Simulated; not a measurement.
Cost and result for the atomization energy of CH3FInNS, SMILES `C=[N][In]([F])[SH]` (8 atoms, 7 bonds).

Total charge 0; spin multiplicity 1. Correlated methods include outer-core shells of In, which these sets cover unevenly. In takes the def2 core potential. The geometry is a stationary point of PBE0-D4/def2-TZVP. It is one conformer, not always the lowest. Program: an electronic-structure code. All runs use 4 threads of an Arm Neoverse V1 on a shared host. Times are those of one run each, without the atoms' runs, and a repeat can differ threefold. Electronic energies, without spin–orbit coupling; frozen cores. CCSD(T)/CBS adds CCSD(T) − MP2 in def2-TZVPP to the MP2 limit, and its time is that of the two runs behind it. T1 = 0.016. With those shells the extrapolation isn't a true limit. B3LYP takes the VWN-RPA correlation (the form of Gaussian; ORCA's B3LYP/G).

CCSD(T)/CBS is a level of theory with its own doubt, some kJ/mol a heavy atom from the limit and from the frozen cores, so smaller differences don't rank the functionals.

```
                            level  functions  wall time
               BLYP-D4/def2-TZVPP        227      2.1 s
  PBE-D4/def2-TZVPP (with forces)        227      2.5 s
              BHLYP-D4/def2-TZVPP        227        3 s
          CAM-B3LYP-D4/def2-TZVPP        227      3.5 s
B3LYP-D4/def2-TZVPP (with forces)        227      4.4 s
            r2SCANh-D4/def2-TZVPP        227      5.5 s
                 CCSD(T)/def2-SVP        101      6.5 s
               ωB97X-V/def2-TZVPP        227      7.5 s
                B97M-V/def2-TZVPP        227      9.5 s
 ωB97M-V/def2-TZVPP (with forces)        227       11 s
                   MP2/def2-QZVPP        413       18 s
               CCSD(T)/def2-TZVPP        227    3.1 min
                CCSD(T)/CBS(def2)          –    3.4 min
```

(1) What atomization energy does each give, and how far from CCSD(T)/CBS? (Best estimate.)

## Answers

(1) Computed: 
```tsv
level	atomization (kJ/mol)	difference from CCSD(T)/CBS	per bond
BLYP-D4/def2-TZVPP	2672.2	4.4	0.6
PBE-D4/def2-TZVPP (with forces)	2745.9	78.1	11.2
BHLYP-D4/def2-TZVPP	2516.0	-151.8	-21.7
CAM-B3LYP-D4/def2-TZVPP	2653.5	-14.3	-2.0
B3LYP-D4/def2-TZVPP (with forces)	2640.7	-27.1	-3.9
r2SCANh-D4/def2-TZVPP	2624.7	-43.1	-6.2
CCSD(T)/def2-SVP	2448.2	-219.6	-31.4
ωB97X-V/def2-TZVPP	2675.3	7.5	1.1
B97M-V/def2-TZVPP	2670.2	2.4	0.3
ωB97M-V/def2-TZVPP (with forces)	2667.4	-0.4	-0.1
MP2/def2-QZVPP	2694.6	26.8	3.8
CCSD(T)/def2-TZVPP	2567.4	-100.4	-14.3
CCSD(T)/CBS(def2)	2667.8	0.0	0.0
```

The D4 term adds +27.4 kJ/mol with B3LYP and +14.4 kJ/mol with PBE0; it sums over pairs of atoms, weighted by their polarisabilities, and B3LYP, whose exchange is more repulsive, gets the larger term. From PBE to PBE0 (25 % exact exchange), in def2-TZVPP and without D4, the atomization energy moves by −95.3 kJ/mol: exact exchange takes away binding that semilocal exchange gives to molecules. Leaving LDA and LC-ωPBE aside and taking each functional with its dispersion term where it has one, the values spread over 229.9 kJ/mol, from BHLYP-D4 to PBE-D4. LDA lies +389.7 kJ/mol from PBE without D4, its usual overbinding.

Spin–orbit coupling would lower the free In atoms strongly, and the atomization energy with them, by more than many differences here.
